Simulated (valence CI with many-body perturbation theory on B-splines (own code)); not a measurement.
Mt VII: electric-dipole lines

Method: configuration interaction combined with many-body perturbation theory (CI+MBPT): three valence electrons over a frozen Dirac-Fock core [Rn] 5f14, radial functions for each j: 9 s, 9 p, 10 d, 8 f, 5 g, 3 h, 1 i, with the one-electron correlation potential Σ1, the two-electron term Σ2, the three-electron term Σ3, Breit, model QED; selected CI, second order for the rest, scaled by the run's own slope (own B-spline code, finite nucleus).

No measured spectrum was set against this ion. As an estimate, terms of the open shell hold to 2 to 4 % of their energy, and close levels can change places; different configurations can be misplaced against each other by 1,000 to 8,000 cm⁻¹. Core correlation moves these levels by up to 18000 cm⁻¹, and in measured spectra 5 to 20 % of such shifts remained as error; rates that hang on mixing are uncertain with them. The start configuration was taken from a lighter ion of the sequence.

Lines 51 to 100 of 238 in falling wavelength, among levels below 244000 cm⁻¹, chosen from the strongest by gf and those to the six lowest levels. Wavelengths and rates use the calculated energies, so an error of 2000 cm⁻¹ moves a line at 922.5 Å by 1.8 % and its rate by three times that or more. Electric multipoles are in the length gauge, E1 and E2 with the static RPA response of the core. Weak lines are less certain than strong ones. Lines between different terms over intervals too small for the method are left out, as are lines whose strength nearly cancels. Where a level lies close to another of its J and parity, the split of strength between their lines is uncertain. The highest levels of a list are the least certain.

Levels are named by their leading jj configuration (3d3/2^4 stands for four electrons in 3d with j = 3/2), which in mixed levels can hold well under half, so a name can repeat and another be missing. Letters in brackets count levels of one name in rising energy.

```tsv
λ vac (Å)	Upper	Lower	A (s⁻¹)	S (a.u.) with core polarisation	S without
922.5	(6d5/2^2 7p1/2) J=5/2	(6d3/2 6d5/2 7s) J=5/2 [b]	2.00e+08	4.65e-01	6.44e-01
909.4	(6d3/2 6d5/2 7p3/2) J=9/2	(6d5/2^2 7s) J=7/2	8.35e+07	3.10e-01	4.04e-01
904.9	(6d5/2^2 7p1/2) J=9/2	(6d3/2 6d5/2 7s) J=9/2	7.63e+07	2.79e-01	3.92e-01
828.8	(6d3/2^2 7p1/2) J=5/2	(6d3/2^2 6d5/2) J=7/2	7.89e+06	1.33e-02	1.83e-02
824.0	(6d5/2^2 7p1/2) J=9/2	(6d3/2 6d5/2 7s) J=7/2 [a]	1.36e+08	3.77e-01	5.24e-01
813.1	(6d3/2^2 7p1/2) J=5/2	(6d3/2^2 6d5/2) J=3/2	2.96e+07	4.72e-02	6.67e-02
812.9	(6d3/2^2 7p3/2) J=7/2	(6d3/2 6d5/2 7s) J=5/2 [a]	2.23e+08	4.72e-01	6.10e-01
780.7	(6d3/2^2 7p1/2) J=5/2	(6d3/2^2 6d5/2) J=5/2 [a]	3.20e+06	4.51e-03	6.26e-03
779.3	(6d3/2^2 7p1/2) J=3/2	(6d3/2^2 6d5/2) J=1/2	2.37e+07	2.21e-02	3.06e-02
759.3	(6d3/2^2 7p1/2) J=3/2	(6d3/2^2 6d5/2) J=3/2	2.95e+07	2.55e-02	3.40e-02
757.0	(6d3/2 6d5/2 7p3/2) J=7/2	(6d3/2 6d5/2 7s) J=7/2 [b]	2.26e+08	3.86e-01	5.18e-01
733.0	(6d3/2 6d5/2 7p3/2) J=7/2	(6d3/2 6d5/2 7s) J=5/2 [b]	2.43e+08	3.78e-01	4.84e-01
730.9	(6d3/2^2 7p1/2) J=3/2	(6d3/2^2 6d5/2) J=5/2 [a]	4.46e+05	3.44e-04	4.65e-04
730.0	(6d3/2 6d5/2 7p3/2) J=5/2	(6d3/2 6d5/2 7s) J=5/2 [b]	8.44e+08	9.72e-01	1.28e+00
719.4	(6d3/2 6d5/2 7p3/2) J=3/2	(6d3/2 6d5/2 7s) J=5/2 [b]	4.31e+08	3.16e-01	4.15e-01
715.1	(6d3/2 6d5/2 7p3/2) J=9/2	(6d3/2 6d5/2 7s) J=9/2	1.96e+08	3.53e-01	4.84e-01
713.1	(6d3/2^2 7p1/2) J=1/2	(6d3/2^2 6d5/2) J=1/2	9.04e+07	3.23e-02	4.36e-02
712.7	(6d5/2^2 7p1/2) J=5/2	(6d3/2 6d5/2^2) J=3/2 [b]	1.90e+08	2.04e-01	2.82e-01
700.5	(6d3/2 6d5/2 7p3/2) J=5/2	(6d3/2 6d5/2 7s) J=3/2 [a]	2.14e+08	2.18e-01	2.99e-01
698.6	(6d3/2 6d5/2 7p1/2) J=5/2 [b]	(6d3/2^2 6d5/2) J=5/2 [b]	3.49e+08	3.52e-01	4.85e-01
697.5	(6d3/2^2 7p3/2) J=3/2 [a]	(6d3/2^2 7s) J=5/2	3.08e+08	2.07e-01	2.68e-01
696.3	(6d3/2^2 7p1/2) J=1/2	(6d3/2^2 6d5/2) J=3/2	8.66e+07	2.89e-02	4.23e-02
691.1	(6d3/2 7s 7p1/2) J=1/2	(6d3/2^2 7s) J=1/2	9.66e+08	3.15e-01	4.30e-01
690.7	(6d3/2^2 7p3/2) J=5/2	(6d3/2^2 7s) J=5/2	1.05e+09	1.02e+00	1.33e+00
689.0	(6d5/2^2 7p1/2) J=7/2	(6d3/2 6d5/2^2) J=7/2 [b]	3.66e+08	4.73e-01	6.79e-01
687.9	(6d3/2 6d5/2 7p3/2) J=7/2	(6d3/2 6d5/2 7s) J=5/2 [a]	1.98e+09	2.54e+00	3.35e+00
685.7	(6d3/2^2 7p3/2) J=7/2	(6d3/2^2 7s) J=5/2	3.64e+09	4.64e+00	6.04e+00
685.2	(6d3/2 6d5/2 7p3/2) J=5/2	(6d3/2 6d5/2 7s) J=5/2 [a]	1.48e+09	1.41e+00	1.86e+00
684.6	(6d3/2 6d5/2 7p1/2) J=7/2 [b]	(6d3/2^2 6d5/2) J=5/2 [b]	1.14e+09	1.45e+00	1.98e+00
683.5	(6d3/2 7s 7p1/2) J=3/2 [b]	(6d3/2^2 7s) J=1/2	3.32e+08	2.09e-01	2.59e-01
680.7	(6d3/2^2 7p1/2) J=5/2	(6d3/2^3) J=3/2	8.29e+08	7.74e-01	1.08e+00
680.4	(6d3/2 6d5/2 7p1/2) J=7/2 [a]	(6d3/2^2 6d5/2) J=9/2	8.06e+08	1.00e+00	1.42e+00
679.9	(6d3/2 6d5/2 7p1/2) J=3/2 [b]	(6d3/2^2 6d5/2) J=5/2 [b]	1.27e+09	7.90e-01	1.08e+00
679.7	(6d5/2^2 7p1/2) J=5/2	(6d3/2^2 7s) J=3/2	3.28e+08	3.05e-01	4.02e-01
679.4	(6d5/2^2 7p1/2) J=1/2	(6d5/2^3) J=3/2	8.49e+08	2.63e-01	3.74e-01
675.9	(6d3/2 6d5/2 7p3/2) J=3/2	(6d3/2 6d5/2 7s) J=5/2 [a]	2.55e+09	1.56e+00	2.07e+00
672.8	(6d3/2 6d5/2 7p3/2) J=5/2	(6d5/2^3) J=5/2	3.37e+08	3.04e-01	4.04e-01
672.7	(6d3/2 6d5/2 7p1/2) J=7/2 [a]	(6d3/2^2 6d5/2) J=7/2	5.23e+08	6.28e-01	8.86e-01
670.0	(6d5/2^2 7p1/2) J=5/2	(6d3/2 6d5/2^2) J=7/2 [b]	1.38e+09	1.23e+00	1.74e+00
668.6	(6d3/2 6d5/2 7p1/2) J=5/2 [a]	(6d3/2^2 6d5/2) J=7/2	2.63e+07	2.33e-02	3.38e-02
668.6	(6d5/2^2 7p1/2) J=7/2	(6d3/2 6d5/2^2) J=5/2 [b]	1.52e+08	1.79e-01	2.44e-01
667.1	(6d5/2^2 7p1/2) J=7/2	(6d3/2 6d5/2^2) J=5/2 [a]	1.15e+09	1.35e+00	1.87e+00
665.2	(6d3/2^2 7p3/2) J=3/2 [a]	(6d3/2^2 7s) J=3/2	2.42e+09	1.41e+00	1.83e+00
663.6	(6d3/2 6d5/2 7p3/2) J=9/2	(6d3/2 6d5/2 7s) J=7/2 [a]	5.74e+09	8.29e+00	1.09e+01
660.7	(6d3/2 6d5/2 7p3/2) J=7/2	(6d3/2 6d5/2 7s) J=7/2 [a]	2.20e+09	2.50e+00	3.28e+00
660.1	(6d3/2^2 7p3/2) J=1/2	(6d3/2^2 7s) J=3/2	3.31e+09	9.40e-01	1.22e+00
659.0	(6d3/2^2 7p3/2) J=5/2	(6d3/2^2 7s) J=3/2	2.05e+09	1.73e+00	2.26e+00
658.4	(6d3/2 6d5/2 7p1/2) J=5/2 [a]	(6d3/2^2 6d5/2) J=3/2	1.50e+09	1.27e+00	1.77e+00
658.3	(6d3/2 6d5/2 7p3/2) J=5/2	(6d3/2 6d5/2 7s) J=7/2 [a]	1.11e+09	9.42e-01	1.25e+00
657.6	(6d3/2^2 7p3/2) J=3/2 [b]	(6d3/2^2 7s) J=1/2	5.51e+09	3.09e+00	4.11e+00
```

Time and hardware: the calculation behind this took 2.9 min (wall time) on one thread of Intel Xeon at 2.3 GHz. The host was shared with other jobs, which can slow a run.
